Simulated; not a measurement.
Problem. Predict a relaxed structure of Ga(NCMe)H3 (C2H6GaN), charge 0, singlet, at r2SCAN-D4/def2-SVP.

Solution. 
```tsv
atom	x (Å)	y (Å)	z (Å)
Ga1	-1.7154	-1.7248	-0.4776
N2	-0.2425	-0.2525	-0.0674
C3	0.5563	0.5549	0.1556
C4	1.5549	1.5644	0.4329
H5	2.5567	1.1751	0.1980
H6	1.5192	1.8449	1.4961
H7	1.3644	2.4579	-0.1803
H8	-2.9809	-0.8699	-0.1015
H9	-1.2240	-2.8134	0.5455
H10	-1.3888	-1.9366	-2.0014
```
Point group C3v (tolerance 0.1 Å). This is one stationary point.

The r2SCAN-D4/def2-SVP relaxation behind this (10 atoms in its input) needed 6 s (wall time) on 4 threads of AMD EPYC 7B13. The host was shared, and the program was a development build.
